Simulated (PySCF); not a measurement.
Spectra and structures to be paired. The calculation used PySCF, TDDFT wB97X-D/def2-SVPD, vertical, gas phase, core orbitals frozen in the response. Geometries: GFN2-xTB; one conformer of each isolated species. Triplets are in the Tamm–Dancoff approximation.

A. `C#C[SiH2]SC(=C=O)C=O`
B. `CN[Si@@H]1CC=N1`
C. `C=C[Si](N)(N)O[SiH3]`
D. `C=C1C[SiH2]O[SiH2][SiH2]1`

Lowest singlet levels (six at most, fewer where fewer were computed) with oscillator strengths:

1. 2.82 eV (f 0.001); 4.29 eV (f 0.060); 4.80 eV (f 0.001); 5.29 eV (f 0.009); 5.40 eV (f 0.003); 5.65 eV (f 0.009); T1 2.53 eV
2. 4.40 eV (f 0.001); 5.94 eV (f 0.003); 6.25 eV (f 0.030); 6.54 eV (f 0.020); 6.82 eV (f 0.010); 7.05 eV (f 0.036); T1 3.83 eV
3. 5.73 eV (f 0.114); 6.42 eV (f 0.104); 6.54 eV (f 0.034); 6.67 eV (f 0.109); 6.76 eV (f 0.003); 7.00 eV (f 0.008); T1 4.13 eV
4. 6.55 eV (f 0.019); 6.86 eV (f 0.018); 6.89 eV (f 0.074); 7.11 eV (f 0.030); 7.33 eV (f 0.100); 7.56 eV (f 0.299); T1 4.51 eV

Task: Which spectrum belongs to which structure?

Result: 1 = A, 2 = B, 3 = D, 4 = C.
- A: S1 at 2.82 eV, HOMO→LUMO (95%); Löwdin shares by element: HOMO sulfur 50%, carbon 25% or more, oxygen 7% or more (atoms not listed hold the other 18%); LUMO carbon 47% or more, oxygen 29% or more, sulfur 12%; HOMO -8.51 and LUMO -0.74 eV.
- B: S1 at 4.40 eV, HOMO→LUMO (74%), HOMO-1→LUMO (17%); Löwdin shares by element: HOMO nitrogen 59%, carbon 13% or more, silicon 10% (atoms not listed hold the other 18%); LUMO carbon 43% or more, nitrogen 28% or more, silicon 9% (atoms not listed hold the other 20%); HOMO -8.50 and LUMO 1.57 eV.
- C: S1 at 6.55 eV, HOMO→LUMO (30%), HOMO-3→LUMO (21%), HOMO-1→LUMO (17%); Löwdin shares by element: HOMO nitrogen 65%, carbon 13% (atoms not listed hold the other 22%); LUMO carbon 63%, silicon 8% or more, hydrogen 5% or more (atoms not listed hold the other 25%); HOMO -9.27 and LUMO 1.59 eV.
- D: S1 at 5.73 eV, HOMO→LUMO (87%); Löwdin shares by element: HOMO carbon 58%, silicon 7% or more (atoms not listed hold the other 34%); LUMO silicon 40% or more, carbon 25% or more (atoms not listed hold the other 36%); HOMO -8.89 and LUMO 0.87 eV.

Timing: 4 timed runs behind this (TDDFT wB97X-D/def2-SVPD; inputs of 13 to 17 atoms) took 31 s to 1.7 min of wall time each, on one thread of various Arm Neoverse processors. The hosts were shared with other jobs.
